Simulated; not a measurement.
Values are calculated unless marked as measured or tabulated.
All-electron atom: Fl VII in [Rn] 5f14 6d8 (not the ground configuration).

Level of theory: scalar-relativistic Kohn-Sham, PBE, spin-polarised, spherical densities, finite nucleus; open shells are filled with parallel spins first (spin-orbit coupling, left out, can overturn this in heavy ions); Fermi nuclear charge, rms radius 6.1 fm (estimated from 0.836 A^(1/3) + 0.57 fm) (a radial shooting solver on a logarithmic mesh with Libxc functionals).

Energy parts (eV):
| part | energy |
|---|---|
| total | -1339398.25 |
| kinetic | 1801861.65 |
| electron-nucleus | -3587633.39 |
| Hartree | 465528.14 |
| exchange-correlation | -19154.66 |

Orbitals (lengths in bohr, moments of r in powers of bohr; r(max) is where P^2 peaks; r(90%) holds 90 % of the orbital's charge):
orbital  occ.  eigenvalue (eV)  r(90%)   <1/r>      <r^4>    r(max)
1s up       1        -201902.1  0.0181   196.3  5.535e-08  0.005008
1s down     1        -201902.1  0.0181   196.3  5.535e-08  0.005008
2s up       1        -41536.20  0.0632   46.33  6.645e-06   0.03307
2s down     1        -41536.09  0.0632   46.33  6.645e-06   0.03307
2p up       3        -30806.51  0.0669   32.17  8.417e-06   0.03107
2p down     3        -30806.41  0.0669   32.17  8.417e-06   0.03107
3s up       1        -11237.02   0.154   16.41  0.0002379   0.09615
3s down     1        -11236.97   0.154   16.41  0.0002379   0.09615
3p up       3        -8382.382   0.172   12.60  0.0003652    0.1054
3p down     3        -8382.335   0.172   12.60  0.0003652    0.1054
3d up       5        -6714.079   0.164   11.29  0.0002972   0.08758
3d down     5        -6713.997   0.164   11.29  0.0002972   0.08758
4s up       1        -3292.515   0.318   7.157   0.004426    0.2134
4s down     1        -3292.420   0.318   7.157   0.004426    0.2134
4p up       3        -2369.729   0.361   5.742   0.007388    0.2406
4p down     3        -2369.648   0.361   5.741   0.007387    0.2406
4d up       5        -1735.559   0.381   5.123   0.009009    0.2436
4d down     5        -1735.461   0.381   5.123   0.009008    0.2436
4f up       7        -1155.857   0.373   4.755   0.008090    0.2049
4f down     7        -1155.763   0.373   4.755   0.008089    0.2049
5s up       1        -924.3999   0.614   3.397    0.06307    0.4243
5s down     1        -924.1840   0.614   3.397    0.06307    0.4243
5p up       3        -615.9202   0.718   2.751     0.1175    0.4888
5p down     3        -615.7330   0.718   2.750     0.1175    0.4888
5d up       5        -383.2984   0.822   2.353     0.1989    0.5368
5d down     5        -383.1170   0.821   2.353     0.1985    0.5369
5f up       7        -171.5198    1.00   1.929     0.4412    0.5877
5f down     7        -171.2174    1.00   1.931     0.4366    0.5876
6s up       1        -235.1495    1.23   1.565      1.031    0.8341
6s down     1        -234.4651    1.23   1.569      1.022    0.8332
6p up       3        -149.4697    1.54   1.211      2.469     1.012
6p down     3        -148.2184    1.54   1.215      2.450     1.010
6d up       5         -85.7901    2.02  0.9145      7.158     1.257
6d down     3         -84.2516    2.03  0.9145      7.252     1.255

The highest occupied level is 6d down at -84.252 eV. The spin density at the nucleus is -128.5 e/bohr^3 (1s -1.1, 2s -12.4, 3s 5.1, 4s 7.8, 5s -0.9, 6s -127.0). The density falls to 0.001 e/bohr^3 at r = 3.01 bohr. Summed over all electrons, <r^2> = 43.04 bohr^2, which gives a Langevin (diamagnetic) susceptibility term of -34.1 x 10^-6 cm^3/mol. The electron density at the nucleus is 4.887e+07 e/bohr^3 (large components only). Spin moment in Bohr magnetons: 2.

Time and hardware: the calculation behind this needed 0.58 s of wall time on one thread (processor not recorded).
